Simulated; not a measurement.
A set of 12 reactions (redistribution), with CCSD(T)/CBS values in kJ/mol:

```tsv
reaction	ΔE
`[F][GeH2][NH][GeH3]` + `BO[SiH2]B` → `BO[SiH2][GeH2][F]` + `B[NH][GeH3]`	-139.6
`FB(F)S` + `NB(Cl)CO` → `OCB(F)S` + `NB(F)Cl`	17.5
`[NH2][SnH2][OH]` + `N[SiH](O)Cl` → `[OH][SnH2][OH]` + `N[SiH](N)Cl`	8.3
`N=C(O)[CH2][SnH3]` + `FCS[SiH2]Cl` → `FC[S][SnH3]` + `N=C(O)C[SiH2]Cl`	-14.0
`B[SiH](F)F` + `CO[SiH](F)S[SiH2]Cl` → `F[SiH](F)S[SiH2]Cl` + `B[SiH](F)OC`	4.1
`ClB1CO[SiH2]1` + `F[SiH2][GeH2][SiH3]` → `F[SiH2]B1CO[SiH2]1` + `[SiH3][GeH2][Cl]`	54.4
`[SiH3][O][Zn][Cl]` + `CC[Si]O[SiH3]` → `C[CH2][Zn][Cl]` + `[SiH3]O[Si]O[SiH3]`	-103.0
`O=C([SiH3])BO` + `OCN[AsH2]` → `OBNCO` + `O=C([SiH3])[AsH2]`	-132.7
`C=[C]([AlH2])[GeH3]` + `C[O][Sn]([OH])([F])[F]` → `C[O][Sn]([F])([F])[GeH3]` + `C=[C](O)[AlH2]`	10.5
`[CH3][SnH]([CH3])[OH]` + `CC[Si]N` → `[CH3][SnH]([NH2])[OH]` + `CC[Si]C`	107.8
`C[SiH2]C=N` + `[AlH2][B]([SiH3])[SiH3]` → `C[SiH2][B]([AlH2])[SiH3]` + `N=C[SiH3]`	5.8
`CO[SiH2]CF` + `[F][GeH2][Br]` → `CO[SiH2]F` + `F[CH2][GeH2][Br]`	-93.0
```

Isolated molecules relaxed with PBE0-D4/def2-TZVP; ΔE leaves out vibrations. CBS: MP2 limit from def2 TZ/QZ plus the TZ coupled-cluster correction, frozen cores. This one scheme is used for every species. DFT in def2-TZVPP. Elements past krypton have def2 core potentials. For As, Br, Ge, Sn outer-core shells are correlated without core-valence functions, which leaves a few kJ/mol of doubt a bond. Scalar relativity is left out up to krypton. One conformer a species, not always the lowest.

**Question.** Give the mean, mean absolute and largest difference (level minus CCSD(T)/CBS, kJ/mol) for: PBE-D4, r2SCAN-D4, ωB97M-V, B2PLYP, r2SCAN, PBE0, HF/def2-TZVPP, MP2/def2-TZVPP, CCSD/def2-TZVPP, CCSD(T)/def2-TZVPP, HF/def2-QZVPP, SCS-MP2/def2-QZVPP, HF/CBS(def2), CCSD/CBS(def2). (An estimate is asked.)

**Answer.** Computed: 
```csv
level,mean,mean absolute,largest
PBE-D4,-4.7,8.1,-32.0
r2SCAN-D4,-3.9,6.3,-20.2
ωB97M-V,-2.5,4.2,-15.3
B2PLYP,-2.8,4.3,-12.4
r2SCAN,-4.1,6.5,-20.7
PBE0,-4.3,6.3,-27.3
HF/def2-TZVPP,-1.6,4.7,-20.5
MP2/def2-TZVPP,0.9,3.0,8.4
CCSD/def2-TZVPP,0.3,1.3,-3.2
CCSD(T)/def2-TZVPP,0.7,1.2,-2.6
HF/def2-QZVPP,-1.3,5.1,-21.5
SCS-MP2/def2-QZVPP,0.8,2.0,8.1
HF/CBS(def2),-1.3,5.1,-21.6
CCSD/CBS(def2),-0.3,1.1,-3.3
```

The largest T1 diagnostic in the set is 0.016, for `O=C([SiH3])BO` (customary mark 0.02).

CCSD(T)/CBS is a level of theory with its own doubt, and the functionals carry their triple-zeta basis error, so these figures describe this set and don't rank the functionals.

Wall times of runs on species here (5 to 15 atoms): PBE-D4/def2-TZVPP single point (48 runs), 0.95 to 7 s each on 2 to 4 threads, plus one NVIDIA H100 GPU for 3 of the runs; B97M-V/def2-TZVPP single point (31 runs), 3.1 to 20 s each on 2 to 4 threads, plus one NVIDIA H100 GPU for one of the runs; MP2/def2-QZVPP single point (42 runs), 4.2 to 43 s each on 2 to 4 threads, plus one NVIDIA H100 GPU for 5 of the runs; PBE0-D4/def2-TZVP vibrational analysis (31 runs), 36 s to 4.2 min each on 2 to 4 threads, plus one NVIDIA H100 GPU for 3 of the runs. They ran on various AMD EPYC, Arm Neoverse and Intel Xeon processors (where recorded). Some hosts and some GPUs were shared with other jobs. The program was a development build.
